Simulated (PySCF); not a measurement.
**²⁹Si chemical shifts**

All values are calculated (PySCF 2.14): GIAO PBE0/pcSseg-1 shieldings, geometry: GFN2-xTB. Isolated molecule, a single conformation, no relativistic terms, averaged over atoms made equivalent by symmetry, fast rotation or ring inversion.

Shieldings were converted by a linear fit to measured shifts: ²⁹Si: δ = 279.94 − 0.822σ (rms 8.9 ppm, 72 shifts, 25.8 ppm with the 6 outliers that the fit left out vs TMS, solution or neat liquid). A few per cent of atoms miss by over 2 rms, more outside the fitted compound classes.

Q: Give the ²⁹Si shifts of `O=CC(=O)[SiH2]S[SiH2]O`, `N=C1C[SiH](/C=C/F)C1`, `COC(=O)CC[SiH2]C(Cl)Cl`, `CO[SiH2]SC(=C=O)C=O`, `CC[Si]([SiH3])([SiH3])CC`, `[SiH3][Si]1(Cl)[SiH2]C[SiH2]1`, `C[SiH2][C@H](C)[SiH2]C[SiH3]`.

A: 
| compound | environment | δ (ppm) |
| --- | --- | --- |
| [O:1]=[CH:2][C:3](=[O:4])[SiH2:5][S:6][SiH2:7][OH:8] | Si7: silicon bonded to O, S, 2 H | -25.4 |
| [O:1]=[CH:2][C:3](=[O:4])[SiH2:5][S:6][SiH2:7][OH:8] | Si5: silicon bonded to C, S, 2 H | -47.0 |
| N=C1C[SiH](/C=C/F)C1 | silicon bonded to 3 C, H, in a 4-membered ring | -44.9 |
| COC(=O)CC[SiH2]C(Cl)Cl | silicon bonded to 2 C, 2 H | -46.5 |
| CO[SiH2]SC(=C=O)C=O | silicon bonded to O, S, 2 H | -20.5 |
| [CH3:1][CH2:2][Si:3]([SiH3:4])([SiH3:5])[CH2:6][CH3:7] | Si3: silicon bonded to 2 C, 2 Si | -38.8 |
| [CH3:1][CH2:2][Si:3]([SiH3:4])([SiH3:5])[CH2:6][CH3:7] | Si4/5: silicon bonded to Si, 3 H (×2) | -103.3 |
| [SiH3:1][Si:2]1([Cl:3])[SiH2:4][CH2:5][SiH2:6]1 | Si2: silicon bonded to Cl, 3 Si, in a 4-membered ring | 20.8 |
| [SiH3:1][Si:2]1([Cl:3])[SiH2:4][CH2:5][SiH2:6]1 | Si4/6: silicon bonded to C, Si, 2 H, in a 4-membered ring (×2) | -40.1 |
| [SiH3:1][Si:2]1([Cl:3])[SiH2:4][CH2:5][SiH2:6]1 | Si1: silicon bonded to Si, 3 H | -94.3 |
| [CH3:1][SiH2:2][C@H:3]([CH3:4])[SiH2:5][CH2:6][SiH3:7] | Si2: silicon bonded to 2 C, 2 H | -35.3 |
| [CH3:1][SiH2:2][C@H:3]([CH3:4])[SiH2:5][CH2:6][SiH3:7] | Si5: silicon bonded to 2 C, 2 H | -36.5 |
| [CH3:1][SiH2:2][C@H:3]([CH3:4])[SiH2:5][CH2:6][SiH3:7] | Si7: silicon bonded to C, 3 H | -68.3 |

Timing: 7 timed runs behind this (PBE0/pcSseg-1 NMR shielding; inputs of 14 to 23 atoms) took 26 s to 1.8 min of wall time each (median 56 s), on one thread of various Arm Neoverse processors. The hosts were shared with other jobs.
